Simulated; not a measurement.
Reaction (ligand exchange at the Si–Se bond): `N[SiH2][SeH]` + `CCO` → `CCO[SiH2]N` + H₂Se

Gas-phase electronic energies from the program, PBE0-D4/def2-TZVP geometries. CCSD(T)/CBS adds triple-zeta CCSD(T) − MP2 to the extrapolated MP2 energy (def2 sets, frozen cores). For Se outer-core shells are correlated without core-valence functions, which leaves a few kJ/mol of doubt a bond. Scalar relativity is left out up to krypton. One conformer a species, not always the lowest.

```
       species  HF/def2-TZVPP energy (Eh)
`N[SiH2][SeH]`                -2746.23289
         `CCO`                 -154.14878
  `CCO[SiH2]N`                 -499.39735
          H₂Se                -2401.00417
```

Q: Work out ΔE.

A: ΔE = (-499.39735) + (-2401.00417) − (-2746.23289) − (-154.14878) = -0.01985 Eh = -52.1 kJ/mol. CCSD(T)/CBS gives -39.9 kJ/mol.

Largest T1 diagnostic among the species: 0.011.

In def2-TZVPP, CCSD(T) changes the Hartree–Fock value by +7.9 kJ/mol (the triples alone add +1.6 kJ/mol) and MP2 changes it by +10.3 kJ/mol.

Wall-clock times of runs on species here: PBE0-D4/def2-TZVP vibrational analysis (3 runs), 4.5 s to 2 min each. They ran on 2 threads of AMD EPYC 7R13 or Arm Neoverse V1 (where recorded). Some shared hosts; development build.
